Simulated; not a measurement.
The fermium ion Fm65+, 35 electrons, occupied as [Ar] 3d10 4s2 4p5.

All-electron calculation, scalar-relativistic Kohn-Sham, PBE, spin-unpolarised, spherical densities, point nucleus. Program: a radial shooting solver on a logarithmic mesh with Libxc functionals.

Energy parts (hartree):
| part | energy |
|---|---|
| total | -31068.1718 |
| kinetic | 38978.2765 |
| electron-nucleus | -74651.3853 |
| Hartree | 4989.5485 |
| exchange-correlation | -384.6115 |

Orbitals (lengths in bohr, moments of r in powers of bohr; <r^-3> diverges for s and p1/2; r(max) is where P^2 peaks):
[
 {"orbital": "1s", "occ.": "2", "eigenvalue (hartree)": "-5404.889", "<r^-3>": "-", "r(max)": "0.006887", "<1/r>": "145.0"},
 {"orbital": "2s", "occ.": "2", "eigenvalue (hartree)": "-1164.292", "<r^-3>": "-", "r(max)": "0.04212", "<1/r>": "34.21"},
 {"orbital": "2p", "occ.": "6", "eigenvalue (hartree)": "-962.7848", "<r^-3>": "68630", "r(max)": "0.03705", "<1/r>": "26.95"},
 {"orbital": "3s", "occ.": "2", "eigenvalue (hartree)": "-405.5872", "<r^-3>": "-", "r(max)": "0.1192", "<1/r>": "12.66"},
 {"orbital": "3p", "occ.": "6", "eigenvalue (hartree)": "-350.0726", "<r^-3>": "17910", "r(max)": "0.1240", "<1/r>": "10.67"},
 {"orbital": "3d", "occ.": "10", "eigenvalue (hartree)": "-310.2420", "<r^-3>": "1837", "r(max)": "0.1014", "<1/r>": "9.790"},
 {"orbital": "4s", "occ.": "2", "eigenvalue (hartree)": "-195.5217", "<r^-3>": "-", "r(max)": "0.2523", "<1/r>": "6.121"},
 {"orbital": "4p", "occ.": "5", "eigenvalue (hartree)": "-174.9700", "<r^-3>": "6359", "r(max)": "0.2684", "<1/r>": "5.379"}
]

The highest occupied level is 4p at -4761.2 eV. The density falls to 0.001 e/bohr^3 at r = 0.71 bohr. For comparison, the ionisation energy in NIST's Atomic Spectra Database is 4670 eV (theoretical). In exact Kohn-Sham theory the highest level is minus the ionisation energy, but local and semilocal functionals leave it too shallow, through self-interaction and a potential that decays too fast; potentials with the right tail come closer. Summed over all electrons, <r^2> = 0.9165 bohr^2, which gives a Langevin (diamagnetic) susceptibility term of -0.726 x 10^-6 cm^3/mol.

Beside tabulated values, note that spin-unpolarised runs miss the spin-polarisation part of the exchange energy of open shells, and scalar-relativistic runs lack spin-orbit coupling.

Run time: the calculation behind this took 0.1 s on one thread (processor not recorded).
